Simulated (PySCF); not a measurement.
Compound: C4H7OPSi.
Geometry (GFN2-xTB, Å), atoms numbered from 1 in this order:
```xyz
14
C4H7OPSi angstrom
C     -2.9242   -0.5005    0.2345
C     -1.7842   -0.6374    1.2119
O     -1.8548   -1.2282    2.2619
C     -0.5786    0.0170    0.7710
C      0.4413    0.5727    0.4299
Si     2.0659    1.3032   -0.0866
P      3.6455   -0.2856   -0.2239
H     -2.6190   -0.8677   -0.7435
H     -3.1837    0.5519    0.1311
H     -3.7870   -1.0580    0.5898
H      2.4591    2.2764    0.9334
H      1.8891    1.9004   -1.4131
H      2.8422   -1.2157   -0.8605
H      3.3876   -0.8289    1.0220
```

Method used: TDDFT CAM-B3LYP/def2-SVPD, vertical, gas phase, core orbitals frozen in the response (PySCF).

Frontier orbitals with the atoms that hold most of them (Löwdin shares over 4%, at most four atoms; ? is withheld):

| orbital | ε (eV) | atoms |
| --- | --- | --- |
| HOMO-3 | -10.21 | C5 27%, C4 25%, P7 18%, Si6 9% |
| HOMO-2 | -9.94 | C5 36%, C4 34%, Si6 7%, C2 6% |
| HOMO-1 | -9.43 | ? |
| HOMO | -8.90 | ? |
| LUMO | ? | O3 22%, C2 22%, C5 20%, C4 16% |
| LUMO+1 | 0.74 | Si6 24%, C5 19%, C4 18%, P7 14% |
| LUMO+2 | 0.83 | Si6 32%, P7 14%, C5 12%, C4 9% |

(1) Which atoms hold the HOMO-1, and with what shares?

(2) Which atoms hold the HOMO, and with what shares?

(3) What is the LUMO energy, and the HOMO–LUMO gap?

Answers

(1) O3 (bonded to C) 63%; C2 (bonded to 2 C and O) 10%; C1 (bonded to C and 3 H) 9%; C4 (bonded to 2 C) 8%. By element: oxygen 63%, carbon 27% or more.

(2) P7 (bonded to Si and 2 H) 55%; C5 (bonded to C and Si) 10%; C4 (bonded to 2 C) 9%; Si6 (bonded to C, P and 2 H) 9%. By element: phosphorus 55%, carbon 19% or more, silicon 9%.

(3) ε(LUMO) = -0.94 eV; the gap is 7.97 eV (0.2928 hartree).

Question: The HOMO–LUMO gap is 7.97 eV. Where does the response calculation put the lowest singlet, and from which orbitals?

Answer: S1 is at 3.99 eV (f = 0.0009), 3.98 eV below the gap, made of HOMO-1→LUMO (85%). Its leading pair isn't HOMO and LUMO; the energies of that pair differ by 8.49 eV. 

Next come S2 at 4.80 eV (f 0.012), HOMO-2→LUMO (67%), HOMO→LUMO (17%), HOMO-3→LUMO (9%); S3 at 5.39 eV (f 0.215), HOMO→LUMO (41%), HOMO-2→LUMO (24%), HOMO-3→LUMO (12%); S4 at 6.24 eV (f 0.125), HOMO-3→LUMO (29%), HOMO→LUMO+1 (21%), HOMO→LUMO (21%); S5 at 6.34 eV (f 0.0038), HOMO-3→LUMO (21%), HOMO→LUMO+1 (18%), HOMO-2→LUMO+1 (12%).

Löwdin shares depend on the basis, the more so with diffuse functions.

One conformer stands for the species.

Cost: the TDDFT CAM-B3LYP/def2-SVPD run behind this (14 atoms in its input) took 74 s of wall time on one thread of Arm Neoverse N1, with a peak memory of 0.94 GiB. The host was shared with other jobs.
